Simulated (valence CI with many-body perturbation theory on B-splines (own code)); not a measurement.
**Db73+: electric-dipole lines**

Calculated by relativistic CI+MBPT: four valence electrons over a frozen Dirac-Fock core [Ar] 3d10, a basis of 11 s, 11 p, 10 d, 8 f, 5 g, 2 h functions for each j, with the one-electron correlation potential Σ1 (screened to all orders), the two-electron term Σ2, the three-electron term Σ3, Breit, model QED; selected single and double excitations, second order for the rest, scaled by the run's own slope (own B-spline code, finite nucleus).

The last digits are not significant, and no measured levels were compared; by estimate large intervals hold to a few tenths of a per cent, small ones and those within an open d or f shell to about a per cent. Among the levels kept, up to 610 cm⁻¹ of a level comes from second order outside the variational space, and about a tenth of that is noise between levels of different J, which matters for small intervals.

Lines 201 to 250 of 577 in falling wavelength, among levels below 18796 × 10³ cm⁻¹, chosen from the strongest by gf and those to the six lowest levels. Wavelengths and rates use the calculated energies. Electric multipoles are in the length gauge, E1 and E2 with the static RPA response of the core. Weak lines are less certain than strong ones. Lines between different terms over intervals too small for the method are left out, as are lines whose strength nearly cancels. Where a level lies close to another of its J and parity, the split of strength between their lines is uncertain. The highest levels of a list are the least certain.

Levels are named by their leading jj configuration (3d3/2^4 stands for four electrons in 3d with j = 3/2), which in mixed levels can hold well under half, so a name can repeat and another be missing. Letters in brackets count levels of one name in rising energy.

```
λ vac (nm)                           Upper                           Lower   A (s⁻¹)  S (a.u.) with core polarisation  S without
     3.120          (4s^2 4d3/2 4f7/2) J=3  (4s 4p1/2 4p3/2 4d5/2) J=2 [d]  1.08e+11                         1.14e-02   1.18e-02
     3.118      (4s 4p1/2 4d5/2^2) J=2 [a]  (4s 4p1/2 4p3/2 4d5/2) J=1 [a]  5.17e+11                         3.87e-02   4.02e-02
     3.113  (4s 4p1/2 4d3/2 4d5/2) J=3 [c]  (4s 4p1/2 4p3/2 4d3/2) J=3 [b]  2.64e+11                         2.75e-02   2.86e-02
     3.110              (4s^2 4d5/2^2) J=2          (4s^2 4p3/2 4d5/2) J=3  4.12e+11                         3.06e-02   3.18e-02
     3.108  (4s 4p1/2 4d3/2 4d5/2) J=1 [c]  (4s 4p1/2 4p3/2 4d3/2) J=1 [d]  8.31e+11                         3.69e-02   3.84e-02
     3.108  (4s 4p1/2 4d3/2 4d5/2) J=4 [a]  (4s 4p1/2 4p3/2 4d3/2) J=3 [a]  3.03e+11                         4.04e-02   4.20e-02
     3.107          (4s^2 4p3/2 4d5/2) J=2              (4s^2 4p3/2^2) J=2  1.06e+12                         7.87e-02   8.19e-02
     3.104          (4s 4p1/2 4d5/2^2) J=5  (4s 4p1/2 4p3/2 4d5/2) J=4 [b]  1.09e+12                         1.77e-01   1.83e-01
     3.104          (4s 4p1/2 4d5/2^2) J=0  (4s 4p1/2 4p3/2 4d5/2) J=1 [b]  1.77e+12                         2.61e-02   2.71e-02
     3.103      (4s 4p1/2 4d5/2^2) J=4 [a]  (4s 4p1/2 4p3/2 4d5/2) J=3 [a]  1.68e+12                         2.22e-01   2.31e-01
     3.103      (4s 4p1/2 4d3/2 4d5/2) J=0  (4s 4p1/2 4p3/2 4d3/2) J=1 [b]  7.93e+11                         1.17e-02   1.22e-02
     3.097  (4s 4p1/2 4d3/2 4d5/2) J=2 [c]  (4s 4p1/2 4p3/2 4d3/2) J=2 [c]  3.50e+11                         2.56e-02   2.66e-02
     3.096  (4s 4p1/2 4d3/2 4d5/2) J=2 [b]  (4s 4p1/2 4p3/2 4d3/2) J=2 [b]  8.09e+11                         5.92e-02   6.16e-02
     3.093      (4s 4p1/2 4d5/2^2) J=1 [b]  (4s 4p1/2 4p3/2 4d5/2) J=2 [c]  1.62e+12                         7.12e-02   7.40e-02
     3.092  (4s 4p1/2 4d3/2 4d5/2) J=3 [a]  (4s 4p1/2 4p3/2 4d3/2) J=2 [a]  4.01e+11                         4.09e-02   4.25e-02
     3.091          (4s^2 4p1/2 4d5/2) J=2          (4s^2 4p1/2 4p3/2) J=2  2.09e+11                         1.52e-02   1.58e-02
     3.090  (4s 4p1/2 4d3/2 4d5/2) J=4 [b]      (4s 4p1/2 4p3/2 4d3/2) J=4  2.23e+11                         2.92e-02   3.04e-02
     3.085  (4s 4p1/2 4p3/2 4d5/2) J=1 [c]      (4s 4p1/2 4p3/2^2) J=1 [b]  3.01e+11                         1.31e-02   1.36e-02
     3.084  (4s 4p1/2 4p3/2 4d5/2) J=2 [a]      (4s 4p1/2 4p3/2^2) J=2 [a]  1.03e+12                         7.48e-02   7.78e-02
     3.082       (4p1/2^2 4p3/2 4d5/2) J=1           (4p1/2^2 4p3/2^2) J=0  1.31e+12                         5.68e-02   5.91e-02
     3.081      (4s 4p1/2 4p3/2 4d5/2) J=0      (4s 4p1/2 4p3/2^2) J=1 [b]  1.49e+12                         2.16e-02   2.24e-02
     3.081          (4s^2 4p1/2 4f5/2) J=2          (4s^2 4p1/2 4d3/2) J=1  8.14e+11                         5.87e-02   6.10e-02
     3.080      (4s 4p1/2 4d5/2^2) J=1 [b]      (4s 4p1/2 4p3/2 4d5/2) J=0  3.29e+11                         1.42e-02   1.48e-02
     3.080  (4s 4p1/2 4d3/2 4d5/2) J=1 [b]  (4s 4p1/2 4p3/2 4d3/2) J=2 [b]  3.30e+11                         1.43e-02   1.49e-02
     3.079  (4s 4p1/2 4p3/2 4d5/2) J=3 [b]          (4s 4p1/2 4p3/2^2) J=3  9.96e+11                         1.00e-01   1.04e-01
     3.076      (4s 4p1/2 4d5/2^2) J=1 [b]  (4s 4p1/2 4p3/2 4d5/2) J=1 [c]  7.02e+11                         3.03e-02   3.14e-02
     3.076      (4s 4p1/2 4d5/2^2) J=2 [b]  (4s 4p1/2 4p3/2 4d5/2) J=1 [b]  5.17e+11                         3.71e-02   3.86e-02
     3.075          (4s^2 4p1/2 4d5/2) J=3          (4s^2 4p1/2 4p3/2) J=2  1.43e+12                         1.43e-01   1.49e-01
     3.073          (4s^2 4d3/2 4d5/2) J=2          (4s^2 4p3/2 4d3/2) J=2  8.92e+11                         6.39e-02   6.65e-02
     3.073  (4s 4p1/2 4p3/2 4f5/2) J=2 [c]  (4s 4p1/2 4p3/2 4d3/2) J=1 [d]  1.27e+12                         9.09e-02   9.45e-02
     3.068  (4s 4p1/2 4p3/2 4d5/2) J=2 [c]      (4s 4p1/2 4p3/2^2) J=1 [b]  2.66e+11                         1.90e-02   1.97e-02
     3.067      (4s 4p1/2 4d5/2^2) J=4 [b]  (4s 4p1/2 4p3/2 4d5/2) J=4 [c]  6.63e+11                         8.50e-02   8.85e-02
     3.065  (4s 4p1/2 4d3/2 4d5/2) J=2 [a]  (4s 4p1/2 4p3/2 4d3/2) J=2 [a]  7.23e+11                         5.14e-02   5.34e-02
     3.061          (4s^2 4d3/2 4f5/2) J=2              (4s^2 4d3/2^2) J=2  6.13e+11                         4.34e-02   4.51e-02
     3.061      (4s 4p1/2 4d5/2^2) J=3 [a]  (4s 4p1/2 4p3/2 4d5/2) J=2 [b]  3.78e+11                         3.74e-02   3.88e-02
     3.060  (4s 4p1/2 4p3/2 4f5/2) J=1 [c]  (4s 4p1/2 4p3/2 4d3/2) J=0 [b]  8.55e+11                         3.63e-02   3.77e-02
     3.058          (4s 4p1/2^2 4d5/2) J=3          (4s 4p1/2^2 4p3/2) J=2  1.36e+12                         1.34e-01   1.39e-01
     3.057  (4s 4p1/2 4d3/2 4d5/2) J=2 [a]  (4s 4p1/2 4p3/2 4d3/2) J=1 [a]  4.36e+11                         3.08e-02   3.20e-02
     3.055  (4s 4p1/2 4p3/2 4d5/2) J=1 [c]      (4s 4p1/2 4p3/2^2) J=1 [a]  1.41e+12                         5.96e-02   6.20e-02
     3.050      (4s 4p1/2 4d5/2^2) J=2 [a]  (4s 4p1/2 4p3/2 4d5/2) J=3 [a]  3.54e+11                         2.48e-02   2.58e-02
     3.049              (4s^2 4d5/2^2) J=0          (4s^2 4p3/2 4d5/2) J=1  3.48e+12                         4.87e-02   5.07e-02
     3.048  (4s 4p1/2 4p3/2 4d5/2) J=4 [b]          (4s 4p1/2 4p3/2^2) J=3  8.90e+11                         1.12e-01   1.16e-01
     3.046      (4s 4p1/2 4d5/2^2) J=3 [a]  (4s 4p1/2 4p3/2 4d5/2) J=4 [b]  1.70e+11                         1.66e-02   1.73e-02
     3.044  (4s 4p1/2 4d3/2 4d5/2) J=3 [d]  (4s 4p1/2 4p3/2 4d3/2) J=2 [c]  2.90e+11                         2.83e-02   2.94e-02
     3.043          (4s^2 4d3/2 4d5/2) J=1          (4s^2 4p3/2 4d3/2) J=1  9.58e+11                         4.00e-02   4.16e-02
     3.043          (4s^2 4p3/2 4d5/2) J=1              (4s^2 4p3/2^2) J=0  1.71e+12                         7.13e-02   7.42e-02
     3.042          (4s^2 4d3/2 4d5/2) J=1          (4s^2 4p3/2 4d3/2) J=0  6.26e+11                         2.61e-02   2.72e-02
     3.042          (4s^2 4p1/2 4d5/2) J=2          (4s^2 4p1/2 4p3/2) J=1  1.56e+12                         1.08e-01   1.12e-01
     3.041  (4s 4p1/2 4p3/2 4d5/2) J=2 [c]      (4s 4p1/2 4p3/2^2) J=2 [b]  2.97e+11                         2.06e-02   2.15e-02
     3.041  (4s 4p1/2 4d3/2 4d5/2) J=2 [d]  (4s 4p1/2 4p3/2 4d3/2) J=1 [c]  5.61e+11                         3.89e-02   4.05e-02
```

Timing: the run behind this took 2.5 min (wall time) on one thread of Arm Neoverse V1. The host was shared, so the time is rough.
